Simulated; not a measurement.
A set of 12 reactions (ligand exchange), with CCSD(T)/CBS values in kJ/mol:

```json
{"reaction": "`[SiH3][SiH2][SiH2][SiH3]` + `BN[SiH2]Cl` → `BN([SiH2][SiH3])[SiH2]Cl` + `[SiH3][SiH3]`", "ΔE": "-23.9"}
{"reaction": "`[O]=[W](=[O])([F])[F]` + HCl → `[O]=[W](=[O])([F])[Cl]` + H–F", "ΔE": "-9.4"}
{"reaction": "`C#[C][Al]([F])[Cl]` + H–F → `[F][Al]([F])[Cl]` + `C#C`", "ΔE": "-111.9"}
{"reaction": "`C[O][GeH]([F])[O]C` + H₂Se → `C[O][GeH]([F])[SeH]` + CH₃OH", "ΔE": "-15.4"}
{"reaction": "`[O]=[V]([OH])([OH])[F]` + HCl → `[O]=[V]([OH])([OH])[Cl]` + H–F", "ΔE": "-3.3"}
{"reaction": "`[F][Zr]([F])([Cl])[SeH]` + `C[SeH]` → `C[Se][Zr]([F])([F])[Cl]` + H₂Se", "ΔE": "-0.9"}
{"reaction": "`[CH3][Sn]([OH])([OH])[OH]` + HCl → `[OH][Sn]([OH])([OH])[Cl]` + CH₄", "ΔE": "-89.4"}
{"reaction": "`O=C=C=C[SiH3]` + `C[O][Al]([OH])[F]` → `C[O][Al]([F])[O][SiH3]` + `C=C=C=O`", "ΔE": "-107.1"}
{"reaction": "`O[Si](O)(O)Cl` + HCl → `O[Si](O)(Cl)Cl` + H₂O", "ΔE": "14.6"}
{"reaction": "`[AlH2][CH]([AlH2])[GeH3]` + `N[SiH](F)F` → `F[SiH](F)[NH][GeH3]` + `[AlH2][CH2][AlH2]`", "ΔE": "-1.8"}
{"reaction": "`[OH][Al]([Br])[O][SiH3]` + HCl → `[OH][Al]([Cl])[O][SiH3]` + HBr", "ΔE": "1.0"}
{"reaction": "`BSC(O)OC` + `CNCF` → `BN(C)CF` + `COC(O)S`", "ΔE": "-34.6"}
```

Program: an electronic-structure code. Geometries: PBE0-D4/def2-TZVP. ΔE: electronic, gas phase. CCSD(T)/CBS is the MP2 limit (def2-TZVPP, def2-QZVPP) plus CCSD(T) − MP2 in def2-TZVPP, frozen cores. This one scheme is used for every species. DFT in def2-TZVPP. B3LYP here is the variant with VWN-RPA as its local correlation; programs differ in this. Elements past krypton have def2 core potentials. For Br, Ge, Se, Sn, V, W, Zr outer-core shells are correlated without core-valence functions, which leaves a few kJ/mol of doubt a bond. Scalar relativity is left out up to krypton. One conformer a species, not always the lowest. Close contacts that the SMILES don't draw, and that count in the energies: H···Zr 2.72 Å in `C[Se][Zr]([F])([F])[Cl]`.

**Question.** Give the mean, mean absolute and largest difference (level minus CCSD(T)/CBS, kJ/mol) for: r2SCAN-D4, PBE0-D4, ωB97X-V, ωB97M-V, PBE, r2SCAN, PBE0, B3LYP, HF/def2-TZVPP, SCS-MP2/def2-TZVPP, CCSD/def2-TZVPP, CCSD(T)/def2-TZVPP, HF/def2-QZVPP, CCSD/CBS(def2). (Estimate.)

**Answer.** Computed: 
| level | mean | mean absolute | largest |
| --- | --- | --- | --- |
| r2SCAN-D4 | 2.7 | 6.0 | 13.4 |
| PBE0-D4 | 2.8 | 5.9 | 14.7 |
| ωB97X-V | 2.5 | 5.3 | 17.9 |
| ωB97M-V | 1.3 | 3.9 | 13.9 |
| PBE | 5.5 | 9.3 | 23.9 |
| r2SCAN | 2.9 | 6.5 | 14.1 |
| PBE0 | 3.6 | 6.7 | 18.9 |
| B3LYP | 2.1 | 7.7 | 17.0 |
| HF/def2-TZVPP | -1.1 | 14.1 | -26.1 |
| SCS-MP2/def2-TZVPP | -2.1 | 4.1 | -9.9 |
| CCSD/def2-TZVPP | 1.6 | 4.8 | 9.4 |
| CCSD(T)/def2-TZVPP | 1.4 | 2.8 | 6.2 |
| HF/def2-QZVPP | -1.7 | 15.2 | -28.0 |
| CCSD/CBS(def2) | 0.1 | 2.4 | 5.2 |

The largest T1 diagnostic in the set is 0.032, for `[O]=[V]([OH])([OH])[F]` (customary mark 0.02).

CCSD(T)/CBS is a level of theory with its own doubt, and the functionals carry their triple-zeta basis error, so these figures describe this set and don't rank the functionals.

Wall-clock times of runs on species here (2 to 15 atoms): PBE0-D4/def2-TZVPP single point (41 runs), 0.15 to 12 s each on 2 to 4 threads, plus one NVIDIA H100 GPU for 5 of the runs; B97M-V/def2-TZVPP single point (33 runs), 0.45 to 19 s each on 2 to 4 threads, plus one NVIDIA H100 GPU for one of the runs; CCSD(T)/def2-QZVPP single point (11 runs), 0.75 to 87 s each on 2 to 4 threads, plus one NVIDIA H100 GPU for 2 of the runs; wB97M-V/def2-TZVPP single point (41 runs), 0.55 to 34 s each on 2 to 4 threads, plus one NVIDIA H100 GPU for 5 of the runs; PBE0-D4/def2-TZVP relaxation (41 runs), 0.65 s to 1.9 min each on 2 to 4 threads, plus one NVIDIA H100 GPU for 6 of the runs; PBE0-D4/def2-TZVP vibrational analysis (33 runs), 0.8 s to 6.7 min each on 2 to 4 threads, plus one NVIDIA H100 GPU for one of the runs. They ran on various AMD EPYC, Arm Neoverse and Intel Xeon processors (where recorded). Some hosts and some GPUs were shared, so the times are rough. The program was a development build.
